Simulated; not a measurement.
Gas-phase electronic energies from the program, PBE0-D4/def2-TZVP geometries. CBS: MP2 limit from def2 TZ/QZ plus the TZ coupled-cluster correction, frozen cores. This one scheme is used for every species. DFT in def2-TZVPP. B3LYP here is the variant with VWN-RPA as its local correlation; programs differ in this. For Se outer-core shells are correlated without core-valence functions, which leaves a few kJ/mol of doubt a bond. Scalar relativity is left out up to krypton. One conformer a species, not always the lowest.

`BB(N)O` + `CC(O)[SeH]` → `B[Se]C(C)O` + `NBO`  (cleavage of the B–B bond)

Problem. Is it downhill or uphill in electronic energy at CCSD(T)/CBS, and by how much? (Estimate.)

Solution. Computed: Downhill: ΔE = -149.2 kJ/mol.

Problem. What do these levels give: PBE0-D4, B3LYP-D4, CCSD/def2-TZVPP, HF/def2-QZVPP, MP2/def2-QZVPP, HF/CBS(def2)? (An estimate is asked.)

Solution. The program gave: PBE0-D4 -150.0, B3LYP-D4 -148.3, CCSD/def2-TZVPP -144.0, HF/def2-QZVPP -133.9, MP2/def2-QZVPP -157.6, HF/CBS(def2) -133.8 kJ/mol.

Largest T1 diagnostic among the species: 0.013.

In def2-TZVPP, CCSD(T) changes the Hartree–Fock value by −13.5 kJ/mol (the triples alone add −4.6 kJ/mol) and MP2 changes it by −22.6 kJ/mol. From PBE to PBE0 (25 % exact exchange), in def2-TZVPP and without D4, ΔE moves by +3.1 kJ/mol.

Wall-clock times of runs on species here (7 to 12 atoms): PBE0-D4/def2-TZVPP single point (4 runs), 1.8 to 3.7 s each; CCSD(T)/def2-TZVPP single point (4 runs), 18 s to 5.7 min each. They ran on 2 to 4 threads of various Arm Neoverse and Intel Xeon processors (where recorded). Some hosts were shared with other jobs. The program was a development build.
